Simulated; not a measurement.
Reactions of `O=COC[SiH3]`.

Computed with an electronic-structure code on PBE0-D4/def2-TZVP structures; ΔE is electronic, products minus reactants. CBS: MP2 limit from def2 TZ/QZ plus the TZ coupled-cluster correction, frozen cores. This one scheme is used for every species, atoms too. DFT in def2-TZVPP. Open shells (•) are unrestricted, without spin–orbit coupling. Spin–orbit coupling would lower the free atoms: a little for C, O, Si. def2 core potentials past Kr. Bonds to Br, Cd, Ge, Se are less sure, by a few kJ/mol each and by 10 to 20 or more in all where they break to atoms, as the def2 sets lack core-valence functions. Scalar relativity is left out up to krypton. One conformer a species, not always the lowest.

```json
{"reaction": "`O=COC[SiH3]` → 2 C• + 6 H• + 2 O• + Si•", "B2PLYP (kJ/mol)": "4106"}
{"reaction": "`O=COC[SiH3]` + `C[SeH]` → `C[Se][SiH3]` + `COC=O`", "B2PLYP (kJ/mol)": "-79"}
{"reaction": "`O=COC[SiH3]` + `[SiH3][NH][GeH3]` → `[SiH3][N]([SiH3])[GeH3]` + `COC=O`", "B2PLYP (kJ/mol)": "-77"}
{"reaction": "`O=COC[SiH3]` + `NBS` → `[SiH3]NBS` + `COC=O`", "B2PLYP (kJ/mol)": "-65"}
{"reaction": "`O=COC[SiH3]` + `[OH][Cd][Br]` → `[SiH3][O][Cd][Br]` + `COC=O`", "B2PLYP (kJ/mol)": "-131"}
{"reaction": "`O=COC[SiH3]` + H₂ → `COC=O` + SiH₄", "B2PLYP (kJ/mol)": "-48"}
{"reaction": "`O=COC[SiH3]` → `O=C(O)C[SiH3]`", "B2PLYP (kJ/mol)": "-80"}
{"reaction": "`O=COC[SiH3]` + `BO` → `BOC[SiH3]` + `O=CO`", "B2PLYP (kJ/mol)": "5"}
```

Question: Give the CCSD(T)/CBS values in the same order. (Estimate.)

Answer: The calculation gave: 4147, -82, -81, -64, -126, -41, -85, 7 kJ/mol.

Largest T1 diagnostic: 0.016, for `O=CO`.

Wall times of runs on species here (2 to 13 atoms): PBE0-D4/def2-TZVPP single point (16 runs), 0.05 to 7 s each; PBE0-D4/def2-TZVP relaxation (16 runs), 0.15 s to 2.6 min each; CCSD(T)/def2-TZVPP single point (16 runs), 0.1 s to 7.7 min each; PBE0-D4/def2-TZVP vibrational analysis (14 runs), 0.15 s to 4 min each. They ran on 2 to 4 threads of various AMD EPYC, Arm Neoverse and Intel Xeon processors (where recorded). Some hosts were shared with other jobs. The program was a development build.
